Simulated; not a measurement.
CH5FNSi, SMILES `C[N][SiH2]F` radical. Total charge 0; spin multiplicity 2.

Z-matrix (Å, degrees):
```
C
N 1 1.419
H 1 1.094 2 111.4
H 1 1.100 2 114.9 3 125.1
H 1 1.103 2 108.3 3 -116.8
Si 2 1.722 1 123.4 3 -161.5
F 6 1.592 2 108.6 1 178.1
H 6 1.486 2 110.7 1 60.3
H 6 1.486 2 110.4 1 -64.3
```

Q: List the harmonic frequencies (cm⁻¹, unscaled) at PBE0-D4/def2-TZVP. (An estimate is asked.)

A: the program gave: 54, 77, 155, 309, 533, 698, 725, 875, 928, 944, 968, 1105, 1216, 1383, 1435, 1503, 2217, 2221, 2961, 3012, 3079.

Q: Is this a minimum?

A: Yes, all 21 modes are real.

Q: Give the ideal-gas thermochemistry at 298.15 K and 1 bar (rigid rotor, harmonic oscillator; point group C1, symmetry number 1).

A: Zero-point energy 157.9 kJ/mol; H(298) − E = 176.5 kJ/mol; entropy 333.9 J/(mol·K), of which translation 163.2, rotation 104.5, vibration 60.4, electronic 5.8; G(298) − E = 77.0 kJ/mol. Modes under 100 cm⁻¹ are hindered rotations or soft bends, so the harmonic entropy is rough.

Q: And at 400, 500, 600, 800 and 1000 K?

A: 
```tsv
T (K)	H − E (kJ/mol)	S (J/mol/K)	G − E (kJ/mol)
400	186.3	362.0	41.5
500	197.5	386.9	4.1
600	210.0	409.7	-35.8
800	238.2	450.1	-121.9
1000	269.6	485.0	-215.5
```

Wall-clock times of runs on this molecule (9 atoms): PBE0-D4/def2-TZVP relaxation, 30 s; PBE0-D4/def2-TZVP vibrational analysis, 72 s. They ran on 4 threads of Arm Neoverse V2. The hosts were shared with other jobs. The program was a development build.
